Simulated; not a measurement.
The numbers below are computed, except where a source is named.
Ionisation ladder of holmium, from Ho XXIII to Ho XLIV. Each ion is in the ground configuration listed by NIST, and IE = E(next ion) - E(this ion). Level of theory: scalar-relativistic Kohn-Sham, exchange-only LDA, spin-polarised, spherical densities, point nucleus; open shells are filled with parallel spins first (spin-orbit coupling, left out, can overturn this in heavy ions) (a radial shooting solver on a logarithmic mesh with Libxc functionals).

species,configuration,E (hartree),"IE, Delta-SCF (eV)","IE, NIST (eV)",kind,error (eV)
Ho XXIII,[Kr] 4d9,-12410.2045,758.06,755,theory,+3.1
Ho XXIV,[Kr] 4d8,-12382.3463,799.32,797,theory,+2.3
Ho XXV,[Kr] 4d7,-12352.9718,841.04,842,theory,-1.0
Ho XXVI,[Kr] 4d6,-12322.0640,883.16,885,theory,-1.8
Ho XXVII,[Kr] 4d5,-12289.6084,937.31,929,theory,+8.3
Ho XXVIII,[Kr] 4d4,-12255.1628,981.46,985,theory,-3.5
Ho XXIX,[Kr] 4d3,-12219.0950,1026.1,1029,theory,-2.9
Ho XXX,[Kr] 4d2,-12181.3871,1071.2,1077,theory,-5.8
Ho XXXI,[Kr] 4d1,-12142.0230,1116.6,1122,theory,-5.4
Ho XXXII,[Kr],-12100.9887,1315.6,1300,theory,+15.6
Ho XXXIII,[Ar] 3d10 4s2 4p5,-12052.6426,1361.3,1346,theory,+15.3
Ho XXXIV,[Ar] 3d10 4s2 4p4,-12002.6159,1406.5,1395,theory,+11.5
Ho XXXV,[Ar] 3d10 4s2 4p3,-11950.9264,1465.2,1443,theory,+22.2
Ho XXXVI,[Ar] 3d10 4s2 4p2,-11897.0807,1512.4,1545,theory,-32.6
Ho XXXVII,[Ar] 3d10 4s2 4p1,-11841.5000,1559.2,1598,theory,-38.8
Ho XXXVIII,[Ar] 3d10 4s2,-11784.2022,1726.7,1719,theory,+7.7
Ho XXXIX,[Ar] 3d10 4s1,-11720.7477,1780.1,1774,semi-emp.,+6.5
Ho XL,[Ar] 3d10,-11655.3311,3031.2,3018,theory,+13.2
Ho XLI,[Ar] 3d9,-11543.9380,3141.2,3125,theory,+16.2
Ho XLII,[Ar] 3d8,-11428.4999,3252.4,3238,theory,+14.4
Ho XLIII,[Ar] 3d7,-11308.9766,3364.5,3359,theory,+5.5
Ho XLIV,[Ar] 3d6,-11185.3329,3477.4,3476,theory,+1.4

Reference values: NIST Atomic Spectra Database (exp. = measured, semi-emp. = semi-empirical, theory = theoretical value adopted there). Errors are taken from the NIST values before rounding. The ionisation energy per charge of the ion left behind rises most, in proportion, at Ho XL ([Ar] 3d10), from 45.643 to 75.779 eV. Open shells are spherical and high-spin; term and fine-structure splittings are not resolved. Spin-orbit splitting is averaged out at the scalar-relativistic level.

Timing: 23 timed runs behind this took 0.13 to 0.21 s of wall time each (median 0.19 s), on one thread (processor not recorded).
